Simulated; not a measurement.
A set of 12 reactions (isomerisation), with CCSD(T)/CBS values in kJ/mol:

```
                                          reaction      ΔE
                      `[SiH3]C1CC1` → `CC(C)[SiH]`    81.9
      `O[Si]1([SnH3])CO1` → `O[SiH]1O[CH2][SnH2]1`   -69.1
                          `NC1=CSC1` → `C=NC(C)=S`   -17.7
                            `CC(N)=C=O` → `CCOC#N`   -15.2
                    `FC1N[SiH2]O1` → `F[SiH]1NCO1`  -189.2
                        `OCN[SiH3]` → `C[SiH](N)O`  -257.2
                     `C[O][GeH]` → `[CH3][Ge][OH]`   -94.7
`[NH2][GaH][SiH2][SiH3]` → `[SiH3][NH][GaH][SiH3]`   -44.0
                       `CCCCCCCC` → `CCC(C)CC(C)C`   -10.0
 `[CH3][Al]([F])[SiH2]F` → `[F][AlH][CH](F)[SiH3]`   254.2
                   `C=CS[SiH2]N` → `C/N=C\[SiH2]S`   107.5
      `[CH3][Al]([OH])[SiH3]` → `C[SiH2][AlH][OH]`    12.1
```

Calculated with an electronic-structure code (gas phase, PBE0-D4/def2-TZVP geometries, no zero-point term in ΔE). CCSD(T)/CBS is the MP2 limit (def2-TZVPP, def2-QZVPP) plus CCSD(T) − MP2 in def2-TZVPP, frozen cores. DFT in def2-TZVPP. B3LYP here is the variant with VWN-RPA as its local correlation; programs differ in this. def2 core potentials past Kr. For Ga, Ge, Sn outer-core shells are correlated without core-valence functions, which leaves a few kJ/mol of doubt a bond. Scalar relativity is left out up to krypton. Each species was taken in one conformer, which may not be the lowest.

(1) Give the mean, mean absolute and largest difference (level minus CCSD(T)/CBS, kJ/mol) for: PBE-D4, r2SCAN-D4, PBE0-D4, B3LYP-D4, B2PLYP, r2SCAN, B3LYP, HF/def2-TZVPP, SCS-MP2/def2-TZVPP, CCSD/def2-TZVPP, HF/def2-QZVPP, MP2/def2-QZVPP, SCS-MP2/def2-QZVPP, HF/CBS(def2). (Best estimate.)

The largest T1 diagnostic in the set is 0.017, for `C=NC(C)=S` (customary mark 0.02).

CCSD(T)/CBS is a level of theory with its own doubt, and the functionals carry their triple-zeta basis error, so these figures describe this set and don't rank the functionals.

## Answers

(1) The program gave:
```json
{"level": "PBE-D4", "mean": "6.4", "mean absolute": "12.1", "largest": "27.7"}
{"level": "r2SCAN-D4", "mean": "4.4", "mean absolute": "6.8", "largest": "17.9"}
{"level": "PBE0-D4", "mean": "6.6", "mean absolute": "8.6", "largest": "20.3"}
{"level": "B3LYP-D4", "mean": "1.6", "mean absolute": "7.7", "largest": "-16.9"}
{"level": "B2PLYP", "mean": "1.2", "mean absolute": "4.9", "largest": "-13.3"}
{"level": "r2SCAN", "mean": "4.7", "mean absolute": "6.9", "largest": "17.8"}
{"level": "B3LYP", "mean": "3.4", "mean absolute": "8.2", "largest": "-17.4"}
{"level": "HF/def2-TZVPP", "mean": "1.6", "mean absolute": "12.2", "largest": "27.5"}
{"level": "SCS-MP2/def2-TZVPP", "mean": "-0.8", "mean absolute": "5.0", "largest": "12.3"}
{"level": "CCSD/def2-TZVPP", "mean": "-0.1", "mean absolute": "4.0", "largest": "-8.5"}
{"level": "HF/def2-QZVPP", "mean": "1.7", "mean absolute": "11.9", "largest": "28.3"}
{"level": "MP2/def2-QZVPP", "mean": "-0.2", "mean absolute": "5.6", "largest": "11.7"}
{"level": "SCS-MP2/def2-QZVPP", "mean": "-0.4", "mean absolute": "3.7", "largest": "13.8"}
{"level": "HF/CBS(def2)", "mean": "1.7", "mean absolute": "11.9", "largest": "28.4"}
```

Wall times of runs on species here (7 to 26 atoms): PBE-D4/def2-TZVPP single point (24 runs), 0.85 to 6 s each on 2 to 6 threads, plus one NVIDIA H100 GPU for 2 of the runs; r2SCAN-D4/def2-TZVPP single point (24 runs), 1.4 to 12 s each on 2 to 6 threads, plus one NVIDIA H100 GPU for 2 of the runs; B3LYP-D4/def2-TZVPP single point (24 runs), 1.4 to 11 s each on 2 to 6 threads, plus one NVIDIA H100 GPU for 2 of the runs; MP2/def2-QZVPP single point (23 runs), 5 to 51 s each on 2 to 6 threads, plus one NVIDIA H100 GPU for 2 of the runs; PBE0-D4/def2-TZVP relaxation (24 runs), 6.5 to 98 s each on 2 to 6 threads, plus one NVIDIA H100 GPU for 2 of the runs; CCSD(T)/def2-TZVPP single point (24 runs), 2.4 s to 10 min each on 2 to 6 threads, plus one NVIDIA H100 GPU for 3 of the runs. They ran on various AMD EPYC, Arm Neoverse and Intel Xeon processors (where recorded). Some hosts and some GPUs were shared, so the times are rough. The program was a development build.
